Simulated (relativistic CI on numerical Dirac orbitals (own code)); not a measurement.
Lv63+: computed level list

These numbers are calculated, not measured: Dirac-Coulomb-Breit CI, separate exchange-only KLI orbitals for each configuration, a model potential for QED, unscaled Slater integrals (own radial code, finite nucleus).

Configurations in the expansion (outside the closed core [Ar] 3d10 4p6 4d10): 4s²4f⁷, 4s²4f⁶5s, 4s²4f⁵5s², 4s4f⁸, 4f⁹, 4f⁷5s². Levels of other configurations are missing.

The lowest level is 4s²4f⁷ ⁴D°7/2, with 20 % of that term; Hund's rules for 4s²4f⁷ give ⁸S° with J = 7/2, of which the calculation keeps J, while another term leads.

```
No.  Configuration  Term     J   E (eV)   %  Landé g  Lifetime (s)   jj configuration (%)
  1         4s²4f⁷   ⁴D°   7/2    0.000  20    1.203                           4f7/2 (97)
  2         4s²4f⁷   ⁶P°   7/2   40.859  25    1.268      6.45e-07   4f5/2^5 4f7/2^2 (93)
  3         4s²4f⁷   ⁴H°   9/2   48.802  23    1.132      9.81e-07   4f5/2^5 4f7/2^2 (99)
  4         4s²4f⁷   ⁴F°   5/2   49.290  22    1.143      5.29e-07   4f5/2^5 4f7/2^2 (98)
  5         4s²4f⁷   ²L°  17/2   50.345  28    1.065                 4f5/2^5 4f7/2^2 (99)
  6         4s²4f⁷   ²H°  11/2   54.323  23    1.071      9.86e-04   4f5/2^5 4f7/2^2 (98)
  7         4s²4f⁷   ²F°   7/2   54.902  20    1.152      1.22e-05   4f5/2^5 4f7/2^2 (95)
  8         4s²4f⁷   ²I°  13/2   55.123  25    1.055      4.53e-01   4f5/2^5 4f7/2^2 (98)
  9         4s²4f⁷   ²G°   9/2   57.540  20    1.100      1.16e-05   4f5/2^5 4f7/2^2 (98)
 10         4s²4f⁷   ⁴S°   3/2   58.141  19    1.578      1.78e-04   4f5/2^5 4f7/2^2 (93)
 11         4s²4f⁷   ⁴I°  15/2   59.119  22    1.081      3.68e-04   4f5/2^5 4f7/2^2 (96)
 12         4s²4f⁷   ⁴H°  11/2   62.671  20    1.115      2.04e-04   4f5/2^5 4f7/2^2 (96)
 13         4s²4f⁷   ⁴D°   5/2   63.952  20    1.071      1.21e-05   4f5/2^5 4f7/2^2 (95)
 14         4s²4f⁷   ²I°  13/2   65.073  20    1.089      5.43e-04   4f5/2^5 4f7/2^2 (97)
 15         4s²4f⁷   ²G°   7/2   67.034  21    1.023      3.84e-05   4f5/2^5 4f7/2^2 (95)
 16         4s²4f⁷   ⁴D°   3/2   69.849  28    0.889      4.28e-05   4f5/2^5 4f7/2^2 (92)
 17         4s²4f⁷   ²H°   9/2   72.679  24    1.010      1.09e-04   4f5/2^5 4f7/2^2 (94)
 18         4s²4f⁷   ⁴D°   1/2   72.966  58    0.287      1.36e-03   4f5/2^5 4f7/2^2 (92)
 19         4s²4f⁷   ²F°   5/2   83.523  37    0.835      1.56e-05   4f5/2^5 4f7/2^2 (85)
 20         4s²4f⁷   ⁸S°   7/2   86.784  31    1.293      3.14e-07   4f5/2^4 4f7/2^3 (89)
 21         4s²4f⁷   ⁶D°   9/2   93.639  25    1.176      4.73e-07   4f5/2^4 4f7/2^3 (98)
 22         4s²4f⁷   ⁶I°  17/2   94.853  31    1.064      6.96e-07   4f5/2^4 4f7/2^3 (98)
 23         4s²4f⁷   ⁶P°   5/2   96.574  32    1.246      3.13e-07   4f5/2^4 4f7/2^3 (95)
 24         4s²4f⁷   ⁶I°  11/2   96.839  33    1.107      6.87e-07   4f5/2^4 4f7/2^3 (97)
 25         4s²4f⁷   ⁶I°  15/2   97.983  30    1.094      9.06e-07   4f5/2^4 4f7/2^3 (95)
 26         4s²4f⁷   ⁶D°   7/2   98.783  23    1.086      5.22e-07   4f5/2^4 4f7/2^3 (95)
 27         4s²4f⁷   ⁶I°  13/2   98.902  33    1.090      9.54e-07   4f5/2^4 4f7/2^3 (95)
 28         4s²4f⁷   ²O°  23/2   99.151  46    1.038                4f5/2^4 4f7/2^3 (100)
 29         4s²4f⁷   ²M°  19/2   99.790  31    1.044      1.77e-06  4f5/2^4 4f7/2^3 (100)
 30         4s²4f⁷   ⁶F°   3/2  100.971  17    1.094      3.36e-07   4f5/2^4 4f7/2^3 (97)
 31         4s²4f⁷   ⁴H°  13/2  102.493  30    1.074      7.94e-07   4f5/2^4 4f7/2^3 (99)
 32         4s²4f⁷   ⁴K°  11/2  103.022  22    1.089      5.37e-07   4f5/2^4 4f7/2^3 (98)
 33         4s²4f⁷   ²N°  21/2  103.210  31    1.041      2.03e-03   4f5/2^4 4f7/2^3 (99)
 34         4s²4f⁷   ⁴G°   9/2  103.412  24    1.067      7.59e-07   4f5/2^4 4f7/2^3 (98)
 35         4s²4f⁷   ⁶G°   7/2  103.450  28    1.110      3.83e-07   4f5/2^4 4f7/2^3 (98)
 36         4s²4f⁷   ⁶D°   1/2  103.624  40    1.880      5.41e-07   4f5/2^4 4f7/2^3 (94)
 37         4s²4f⁷   ⁴L°  15/2  104.992  25    1.030      1.09e-06   4f5/2^4 4f7/2^3 (98)
 38         4s²4f⁷   ⁶P°   3/2  105.062  32    1.528      7.55e-07   4f5/2^4 4f7/2^3 (88)
 39         4s²4f⁷   ⁴H°  11/2  105.288  33    1.065      1.15e-06   4f5/2^4 4f7/2^3 (99)
 40         4s²4f⁷   ²F°   5/2  105.628  20    1.068      7.38e-07   4f5/2^4 4f7/2^3 (94)
 41         4s²4f⁷   ²G°   9/2  107.028  18    1.082      8.31e-07   4f5/2^4 4f7/2^3 (97)
 42         4s²4f⁷   ⁶G°  11/2  107.486  21    1.066      6.99e-07   4f5/2^4 4f7/2^3 (97)
 43         4s²4f⁷   ⁴K°  15/2  107.500  26    1.052      1.10e-06   4f5/2^4 4f7/2^3 (99)
 44         4s²4f⁷   ⁴G°   7/2  107.777  34    0.980      1.07e-06   4f5/2^4 4f7/2^3 (97)
 45         4s²4f⁷   ²I°  13/2  108.072  17    1.086      1.18e-06   4f5/2^4 4f7/2^3 (97)
 46         4s²4f⁷   ⁴I°  15/2  108.224  27    1.106      1.61e-06   4f5/2^4 4f7/2^3 (99)
 47         4s²4f⁷   ²H°   9/2  108.652  35    0.961      1.81e-06   4f5/2^4 4f7/2^3 (98)
 48         4s²4f⁷   ²M°  19/2  108.720  34    1.046      2.50e-05   4f5/2^4 4f7/2^3 (99)
 49         4s²4f⁷   ²L°  17/2  108.957  37    1.014      1.61e-05   4f5/2^4 4f7/2^3 (98)
 50         4s²4f⁷   ⁴D°   5/2  109.001  20    1.016      5.43e-07   4f5/2^4 4f7/2^3 (96)
 51         4s²4f⁷   ²I°  13/2  109.929  46    1.039      5.74e-06   4f5/2^4 4f7/2^3 (99)
 52         4s²4f⁷   ⁴L°  17/2  109.946  36    1.075      2.04e-06   4f5/2^4 4f7/2^3 (99)
 53         4s²4f⁷   ⁴H°   9/2  111.468  28    1.055      7.41e-07   4f5/2^4 4f7/2^3 (97)
 54         4s²4f⁷   ²K°  13/2  111.659  21    1.045      1.46e-06   4f5/2^4 4f7/2^3 (96)
 55         4s²4f⁷   ⁴H°  11/2  111.749  26    1.045      1.36e-06   4f5/2^4 4f7/2^3 (96)
 56         4s²4f⁷   ⁴D°   3/2  111.998  33    0.858      8.21e-07   4f5/2^4 4f7/2^3 (92)
 57         4s²4f⁷   ⁴F°   7/2  112.550  24    1.110      1.68e-06   4f5/2^4 4f7/2^3 (96)
 58         4s²4f⁷   ²F°   5/2  112.853  41    0.772      2.93e-06   4f5/2^4 4f7/2^3 (95)
 59         4s²4f⁷   ⁴D°   1/2  113.710  44    0.685      8.55e-06   4f5/2^4 4f7/2^3 (94)
 60         4s²4f⁷   ⁴F°   3/2  114.259  29    0.984      9.76e-07   4f5/2^4 4f7/2^3 (91)
 61         4s²4f⁷   ⁴H°   7/2  114.364  29    0.976      8.10e-07   4f5/2^4 4f7/2^3 (96)
 62         4s²4f⁷   ²I°  13/2  115.229  19    1.016      9.64e-07   4f5/2^4 4f7/2^3 (97)
 63         4s²4f⁷   ²I°  11/2  115.398  24    1.030      1.34e-06   4f5/2^4 4f7/2^3 (96)
 64         4s²4f⁷   ⁴K°  15/2  115.711  29    1.039      2.30e-06   4f5/2^4 4f7/2^3 (98)
 65         4s²4f⁷   ⁴D°   5/2  115.978  40    1.272      1.43e-06   4f5/2^4 4f7/2^3 (97)
 66         4s²4f⁷   ²G°   7/2  116.469  33    0.976      1.24e-06   4f5/2^4 4f7/2^3 (96)
 67         4s²4f⁷   ²L°  17/2  117.047  32    1.031      6.05e-05   4f5/2^4 4f7/2^3 (97)
 68         4s²4f⁷   ²G°   9/2  117.513  27    1.127      2.31e-06   4f5/2^4 4f7/2^3 (97)
 69         4s²4f⁷   ²M°  19/2  118.267  46    1.055      4.01e-05   4f5/2^4 4f7/2^3 (97)
 70         4s²4f⁷   ⁴G°  11/2  119.654  29    1.071      2.07e-06   4f5/2^4 4f7/2^3 (97)
```

Energies count from the lowest computed level; ° marks odd parity; lifetimes are radiative, by E1, M1, E2, M2 decay to levels of this space only; some are left blank where a channel outside the calculation adds to the decay or the decay crosses a small, uncertain gap. Filled j subshells are mostly left out of the jj labels.

The mean weight of the leading LS term, summed over parents, in these 70 levels is 29 %, and that of the leading jj configuration (from the same eigenvectors) 96 %, so jj coupling describes them better and the LS labels are nominal.

At this charge energies of transitions that change n are usually good to better than 1 %, and those within a shell (Δn = 0) to a few per cent.

LS names give the leading component of a level, which can be under half, so a name can repeat, a term be missing and a line seem to break the LS rules.

Time and hardware: the run behind this took 0.92 s of wall time on one thread (processor not recorded).
